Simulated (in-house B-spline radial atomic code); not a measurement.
Settings and results of a run for the polonium ion Po⁴⁺ (with a hole in an inner shell). Method: Dirac-Hartree-Fock, average of the jj configuration, Fermi nucleus of rms radius 5.5628 fm. Calculated with an all-electron radial atomic-structure program (B-spline basis).

In the input, a minus or plus after the letter marks the j = l - 1/2 or j = l + 1/2 subshell.

Command:
```bash
python run_scf.py task.json out
```
Settings (nuclear radius in fm, mass in u):
```
Z                84
configuration    1s2 2s2 2p6 3s2 3p6 3d10 4s2 4p6 4d10 4f-6 4f+7 5s2 5p6 5d10 6s2 6p1
hamiltonian      dirac
method           hf
spin_polarised   False
nucleus          fermi
rms_radius       5.5628
atomic_mass      208.98243
speed_of_light   137.035999084
```

Output (hartree, bohr):
```
 radial grid: 73 intervals, B-splines of order 8, outer radius 40.8511 bohr

 iter        energy (Eh)    residual
    1      -22216.495322    1.17e+00
    2      -22220.408417    1.94e-01
    3      -22221.065879    5.33e-02
    4      -22221.106156    1.77e-02
    5      -22221.111887    4.55e-03
    6      -22221.112300    1.17e-03
    7      -22221.112328    2.20e-04
    8      -22221.112329    4.71e-05
    9      -22221.112329    1.90e-06
   10      -22221.112329    2.28e-07

 total energy                    -22221.11233
 kinetic                           26066.7554
 electron-nucleus                 -56236.1394
 electron-electron                  7948.2716

 first-order corrections (not in the total)
   Gaunt                            30.2133
   retardation                      -3.2026
   frequency dependence             -0.6366
   self-energy                      23.1317
   Uehling                          -5.0663
   Wichmann-Kroll                    0.2409
   recoil                            0.0345

 orbital      occ     eigenvalue          <r>       <r^2>       <1/r>     <1/r^3>       <r^4>       r_max    small
 1s1/2      2.000     -3447.1413    0.0155388 0.000335618     105.129           - 3.13954e-07    0.009481  1.03e-01
 2s1/2      2.000      -629.8066    0.0646486  0.00501577     26.1191           - 4.44942e-05     0.05545  2.39e-02
 2p1/2      2.000      -604.3684    0.0529886  0.00352675     26.0277           - 2.62329e-05     0.04047  2.40e-02
 2p3/2      4.000      -513.9779    0.0621198  0.00470129     20.5103     25414.3  4.3458e-05     0.04838  2.10e-02
 3s1/2      2.000      -157.4961     0.167865    0.032392     9.58231           -  0.00159215      0.1559  8.11e-03
 3p1/2      2.000      -146.0645     0.158703   0.0294486     9.47784           -  0.00138118      0.1453  8.04e-03
 3p3/2      4.000      -125.4846     0.175194   0.0356736     8.03926     6088.48   0.0019992      0.1611  7.18e-03
 3d3/2      4.000      -107.0396     0.152248   0.0272137     7.91852     1065.28  0.00131068      0.1251  7.03e-03
 3d5/2      6.000      -102.6955     0.157183   0.0288756     7.60501     862.103  0.00145851      0.1294  6.80e-03
 4s1/2      2.000       -39.9067      0.36875    0.153499     4.07512           -   0.0338359      0.3496  2.82e-03
 4p1/2      2.000       -34.8906     0.369471    0.155317     3.96457           -   0.0354797      0.3471  2.72e-03
 4p3/2      4.000       -29.6458     0.402296    0.183853     3.48776     1531.85   0.0496005      0.3779  2.41e-03
 4d3/2      4.000       -21.5133     0.404437    0.188657     3.29502      247.19   0.0555051      0.3685  2.21e-03
 4d5/2      6.000       -20.4475     0.415157    0.198537     3.18324     195.101   0.0613454       0.378  2.12e-03
 4f5/2      6.000        -9.8529     0.418591    0.207283     2.86944     44.4356   0.0800627      0.3313  1.77e-03
 4f7/2      7.000        -9.5945     0.424334    0.212908     2.82744     42.0606   0.0844097      0.3357  1.73e-03
 5s1/2      2.000        -9.2047     0.806592    0.727262     1.71404           -    0.751521      0.7511  7.78e-04
 5p1/2      2.000        -7.3221     0.853492    0.818681     1.60029           -    0.976352      0.7827  6.97e-04
 5p3/2      4.000        -6.2455     0.931657    0.975121     1.43015     296.321     1.38702      0.8518  6.00e-04
 5d3/2      4.000        -3.4379      1.09148     1.35759     1.19901     36.5255     2.87213      0.9538  4.39e-04
 5d5/2      6.000        -3.2850      1.12604     1.44455     1.15598     28.1284     3.25279       0.982  4.13e-04
 6s1/2      2.000        -2.2480      1.86075     3.85691    0.698401           -     21.1352       1.703  1.69e-04
 6p1/2      0.333        -1.8239      2.08659     4.85337    0.615606           -     33.6589       1.896  1.34e-04
 6p3/2      0.667        -1.6636      2.26462     5.70373    0.559555     45.5642     46.0735       2.068  1.14e-04
```

Run time, properties included: 1.7 s on 1 thread of Arm Neoverse V1 (shared host).

For the Dirac Hamiltonian the kinetic term is c α·p + (β - 1)c².
